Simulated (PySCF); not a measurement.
## Level dependence for SMILES [F][W@OH17]([F])([F])([F])([F])[F], F$_{6}$W

Geometry:
| atom | x (Å) | y (Å) | z (Å) |
| --- | --- | --- | --- |
| F1 | 1.000 | -0.316 | -1.618 |
| W2 | 0.006 | -0.005 | -0.102 |
| F3 | 0.045 | -1.797 | 0.310 |
| F4 | 1.552 | 0.249 | 0.860 |
| F5 | -0.990 | 0.315 | 1.411 |
| F6 | -1.538 | -0.265 | -1.067 |
| F7 | -0.040 | 1.790 | -0.502 |

Two-component X2C with spin–orbit coupling, PySCF, PBE0-D3(BJ)/def2-SVP geometry. At PBE/pcSseg-1 (x2c-TZVPall-2c with free s on W), spin–orbit X2C: σ(W, atom 2), ppm = 4945; σ(F1), ppm = -40.8; Vzz(W, atom 2), au = 0.042.

How do these values move with PBE0/pcJ-1 (dyall-v2z on W), spin–orbit X2C; B3LYP/pcJ-1 (dyall-v2z on W), spin–orbit X2C; BHandHLYP/pcJ-1 (dyall-v2z on W), spin–orbit X2C; KT2/pcJ-1 (dyall-v2z on W), spin–orbit X2C; PBE/pcJ-1 (dyall-v2z on W), spin–orbit X2C?

Answers


```json
{"level": "PBE0/pcJ-1 (dyall-v2z on W), spin–orbit X2C", "σ(W, atom 2), ppm": "5458", "σ(F1), ppm": "-18.1", "Vzz(W, atom 2), au": "0.042", "basis functions": "366"}
{"level": "B3LYP/pcJ-1 (dyall-v2z on W), spin–orbit X2C", "σ(W, atom 2), ppm": "5348", "σ(F1), ppm": "-26.0", "Vzz(W, atom 2), au": "0.042", "basis functions": "366"}
{"level": "BHandHLYP/pcJ-1 (dyall-v2z on W), spin–orbit X2C", "σ(W, atom 2), ppm": "6000", "σ(F1), ppm": "-2.2", "Vzz(W, atom 2), au": "0.043", "basis functions": "366"}
{"level": "KT2/pcJ-1 (dyall-v2z on W), spin–orbit X2C", "σ(W, atom 2), ppm": "5085", "σ(F1), ppm": "-27.4", "Vzz(W, atom 2), au": "0.039", "basis functions": "366"}
{"level": "PBE/pcJ-1 (dyall-v2z on W), spin–orbit X2C", "σ(W, atom 2), ppm": "4970", "σ(F1), ppm": "-33.9", "Vzz(W, atom 2), au": "0.040", "basis functions": "366"}
```

σ(W, atom 2), ppm: from 4945 (PBE/pcSseg-1 (x2c-TZVPall-2c with free s on W), spin–orbit X2C) to 6000 (BHandHLYP/pcJ-1 (dyall-v2z on W), spin–orbit X2C). σ(F1), ppm: from -40.8 (PBE/pcSseg-1 (x2c-TZVPall-2c with free s on W), spin–orbit X2C) to -2.2 (BHandHLYP/pcJ-1 (dyall-v2z on W), spin–orbit X2C). Vzz(W, atom 2), au: from 0.039 (KT2/pcJ-1 (dyall-v2z on W), spin–orbit X2C) to 0.043 (BHandHLYP/pcJ-1 (dyall-v2z on W), spin–orbit X2C).

Timing: 6 timed runs behind this (inputs of 7 atoms) took 2.3 to 18 min of wall time each (median 6.5 min), on one thread of various Arm Neoverse and Intel Xeon processors. Of these: KT2/pcJ-1 W:dyall-v2z NMR shielding, 2.3 min; PBE/pcJ-1 W:dyall-v2z NMR shielding, 3.1 min; B3LYP/pcJ-1 W:dyall-v2z NMR shielding, 9.1 min; BHandHLYP/pcJ-1 W:dyall-v2z NMR shielding, 11 min; PBE0/pcJ-1 W:dyall-v2z NMR shielding, 18 min. This isn't a like-for-like benchmark. The hosts were shared with other jobs.
